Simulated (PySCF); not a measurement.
# A small calculation by hand: oscillator strength and radiative lifetime

Al(Cl)2(OH)(MeCN) (C2H4AlCl2NO), SMILES CC#N.[OH][Al]([Cl])[Cl] (of its parts, which are bonded in the computed structure), neutral, multiplicity 1.

Coordinates come from a PBE-D3(BJ)/def2-SVP optimisation. Other conformers were not sampled.

PySCF with TDA-PBE/def2-SVPD puts the first singlet state with f over 0.02 at 4.65 eV (vertical), with the transition dipole (0.441, 0.083, -0.029) in atomic units.

### Question
Find the oscillator strength, the wavelength and the radiative lifetime that this transition would have in vacuum if emission retraced absorption.

### Answer

|μ|² = 0.2022 au, so |μ| = 1.14 D. ΔE = 4.65/27.211 = 0.1709 hartree. f = (2/3) ΔE |μ|² = 0.023 (the program prints 0.023).
λ = 1239.84/4.65 = 267 nm; ν = 37505 cm⁻¹.
Einstein's coefficient A = 0.6670 ν² f s⁻¹ (ν in cm⁻¹) = 2.2e7 s⁻¹, so τ = 1/A = 46 ns. This state is S8; the lower singlets have f = 0.002, 0.003, 0.000, 0.008, 0.000, 0.012, 0.003. The figure is the radiative limit of this one transition; relaxation, internal conversion, crossing to triplets and a medium change what is measured.
